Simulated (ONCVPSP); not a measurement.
**Scattering properties, ONCV potential for einsteinium (Es)**

ONCVPSP 4.0.1 input, shortened (lines: element, Z, core and valence counts, functional; n l f; lmax; l rc ep ncon nbas qcut; lloc lpopt rc5 dvloc0; l nproj debl; icmod fcfact rcfact), PBEsol, scalar-relativistic:

```
  Es 99.00   13    4  -116133      upf
    1    0    2.00
    2    0    2.00
    2    1    6.00
    3    0    2.00
    3    1    6.00
    3    2   10.00
    4    0    2.00
    4    1    6.00
    4    2   10.00
    4    3   14.00
    5    0    2.00
    5    1    6.00
    5    2   10.00
    5    3   11.00
    6    0    2.00
    6    1    6.00
    7    0    2.00
    3
    0    2.35    0.00    5    9    5.40
    1    1.55    0.00    4    8    4.40
    2    2.40    0.14    5    8    4.50
    3    1.20    0.00    3    8   13.80
    4    5    1.15    1.00
    0    3    3.40
    1    2    1.80
    2    2    2.50
    3    1    3.50
    3    1.50    1.00
```

In the d channel the program set the typed energies aside and used 0.050, 2.550 Ha.

The phase is arctan(r·R′/R) of the radial function R(r), unwrapped; energies in Ha, scanned from -4 to 5 Ha. A pole is an energy at which the radial function vanishes at the test radius. The pseudo phase is shifted by a multiple of π to meet the all-electron one at the reference energy, and phase errors are pseudo minus all-electron; the curves can meet again beyond the range given. Levels narrower than the energy grid can be missing from the lists of poles. Where the grid stepped over a known ghost or core level, its pole and its step of π were put in at the level’s energy.

```json
{"channel": "s", "radius (bohr)": "2.38", "reference energy (Ha)": "-0.15", "poles, all-electron": "-2.05, 2.67", "poles, pseudo": "-2.05, -0.45, 2.67", "unbroken range about the reference energy with phases within 0.05 rad": "above -0.5", "phase error 1 Ha above the reference energy (rad)": "+0.000"}
{"channel": "p", "radius (bohr)": "1.58", "reference energy (Ha)": "-0.90", "poles, all-electron": "2.20", "poles, pseudo": "2.18, 2.86", "unbroken range about the reference energy with phases within 0.05 rad": "below 2.7", "phase error 1 Ha above the reference energy (rad)": "-0.000"}
{"channel": "d", "radius (bohr)": "2.44", "reference energy (Ha)": "0.05", "poles, all-electron": "1.02", "poles, pseudo": "1.02", "unbroken range about the reference energy with phases within 0.05 rad": "below 5.0", "phase error 1 Ha above the reference energy (rad)": "-0.000"}
{"channel": "f", "radius (bohr)": "1.22", "reference energy (Ha)": "-0.17", "poles, all-electron": "2.06", "poles, pseudo": "2.11", "unbroken range about the reference energy with phases within 0.05 rad": "the whole range", "phase error 1 Ha above the reference energy (rad)": "+0.002"}
```

Note: ghosts flagged at negative energy: s at -12.3 eV; GHOST(+) flagged for p at 76.2 eV, d at 139.6 eV. A true bound ghost makes a file unfit for plane-wave use.

Phases in the f channel:

```tsv
E (Ha)	all-electron	pseudo
-3.98	1.092	1.095
-3.74	1.062	1.065
-3.50	1.026	1.029
-3.26	0.983	0.987
-3.02	0.931	0.935
-2.78	0.866	0.871
-2.54	0.785	0.790
-2.30	0.680	0.686
-2.06	0.544	0.551
-1.82	0.366	0.373
-1.58	0.141	0.148
-1.34	-0.123	-0.118
-1.10	-0.397	-0.394
-0.86	-0.645	-0.644
-0.62	-0.847	-0.847
-0.38	-1.004	-1.004
-0.14	-1.125	-1.125
0.10	-1.218	-1.218
0.34	-1.292	-1.292
0.58	-1.353	-1.352
0.82	-1.402	-1.401
1.06	-1.444	-1.442
1.30	-1.481	-1.478
1.54	-1.512	-1.509
1.78	-1.541	-1.537
2.02	-1.567	-1.562
2.26	-1.591	-1.585
2.50	-1.613	-1.607
2.74	-1.635	-1.627
2.98	-1.656	-1.647
3.22	-1.676	-1.665
3.46	-1.696	-1.684
3.70	-1.717	-1.702
3.94	-1.738	-1.721
4.18	-1.759	-1.740
4.42	-1.782	-1.759
4.66	-1.806	-1.779
4.90	-1.832	-1.800
```

The ONCVPSP run behind this took 8.8 s on one thread (processor not recorded).
